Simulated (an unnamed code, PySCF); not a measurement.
C$_{4}$H$_{9}$In (SMILES C=[CH][InH][CH2]C), singlet, geometry from GFN2-xTB (such geometries of metal compounds can be far from the true shape) (all electrons, no relativity), with bond 12-10 at 1.4 times its length. Base run: CASSCF(6,4)/STO-3G (PySCF).

Input for PySCF:
```python
from pyscf import gto, scf, mcscf
import numpy

mol = gto.Mole()
mol.atom = '''
    In    0.157451    0.351585    0.185195
    H     0.323361    2.077986    0.577871
    C    -1.511373   -0.241059   -1.218764
    C    -2.252833    1.005079   -1.683848
    H    -2.186757   -0.924675   -0.697350
    H    -1.084364   -0.781760   -2.067617
    H    -1.576514    1.681370   -2.211095
    H    -2.668775    1.546158   -0.831128
    H    -3.072921    0.747927   -2.358032
    C     1.647717   -1.000557    1.152765
    C     1.611095   -2.302907    0.926090
    H     2.711042   -0.425630    2.077022
    H     2.310285   -3.003879    1.370144
    H     0.865727   -2.744212    0.272230
'''
mol.basis = 'sto-3g'
mol.charge = 0
mol.spin = 0
mol.verbose = 4
mol.build()

mf = scf.RHF(mol)
mf.kernel()
mc = mcscf.CASSCF(mf, 4, 6)
mc.fix_spin_(ss=0.0)
mc.kernel()
occ = numpy.linalg.eigvalsh(mc.fcisolver.make_rdm1(mc.ci, mc.ncas, mc.nelecas))[::-1]
ss = mc.fcisolver.spin_square(mc.ci, mc.ncas, mc.nelecas)[0]
print('natural occupations', occ.round(4), ' <S^2>', round(ss, 4))
```

Programs used: unnamed code, PySCF; a row that names a program was run with it.

Each row names what was changed in the base input (with any setting that the change needs).

```json
[
 {"change": "base", "ΔE vs base (mEh)": "0.000", "natural occupations": "2.00 2.00 1.89 0.11", "<S^2> of the state": "0.00", "outcome": "converged"},
 {"change": "active space = 8 electrons, 7 orbitals", "ΔE vs base (mEh)": "?", "natural occupations": "?", "<S^2> of the state": "0.00", "outcome": "converged"},
 {"change": "solver = newton", "ΔE vs base (mEh)": "0.000", "natural occupations": "2.00 2.00 1.89 0.11", "<S^2> of the state": "0.00", "outcome": "converged"},
 {"change": "orbitals = fixed (CASCI)", "ΔE vs base (mEh)": "41.472", "natural occupations": "2.00 2.00 2.00 0.00", "<S^2> of the state": "0.00", "outcome": "converged"},
 {"change": "orbitals = fixed (CASCI); correction = SC-NEVPT2", "ΔE vs base (mEh)": "?", "natural occupations": "2.00 2.00 2.00 0.00", "<S^2> of the state": "0.00", "outcome": "converged"},
 {"change": "active space = 4 electrons, 5 orbitals", "ΔE vs base (mEh)": "-13.834", "natural occupations": "1.97 1.89 0.11 0.03 0.00", "<S^2> of the state": "0.00", "outcome": "converged"},
 {"change": "code = unnamed; correction = SC-NEVPT2, all electrons", "ΔE vs base (mEh)": "-238.1", "natural occupations": "-", "<S^2> of the state": "-", "outcome": "converged"},
 {"change": "start = MP2 natural orbitals", "ΔE vs base (mEh)": "0.000", "natural occupations": "2.00 2.00 1.89 0.11", "<S^2> of the state": "0.00", "outcome": "converged"},
 {"change": "active space = 2 electrons, 4 orbitals", "ΔE vs base (mEh)": "?", "natural occupations": "?", "<S^2> of the state": "0.00", "outcome": "converged"},
 {"change": "state_average = 2 states", "ΔE vs base (mEh)": "-", "natural occupations": "-", "<S^2> of the state": "-", "outcome": "not converged"},
 {"change": "correction = SC-NEVPT2", "ΔE vs base (mEh)": "-237.7", "natural occupations": "2.00 2.00 1.89 0.11", "<S^2> of the state": "0.00", "outcome": "converged"}
]
```

### Question
Some entries are withheld; supply them.

### Answer

- active space = 8 electrons, 7 orbitals, ΔE vs base (mEh): -45.056
- active space = 8 electrons, 7 orbitals, natural occupations: 2.00 1.98 1.97 1.90 0.10 0.03 0.02
- orbitals = fixed (CASCI); correction = SC-NEVPT2, ΔE vs base (mEh): -225.2
- active space = 2 electrons, 4 orbitals, ΔE vs base (mEh): 26.298
- active space = 2 electrons, 4 orbitals, natural occupations: 1.97 0.03 0.00 0.00

Active orbitals are taken around the Fermi level unless the row says otherwise; CASSCF can end in different local minima, and two programs can end on different orbitals. State-averaged rows give the lowest state.
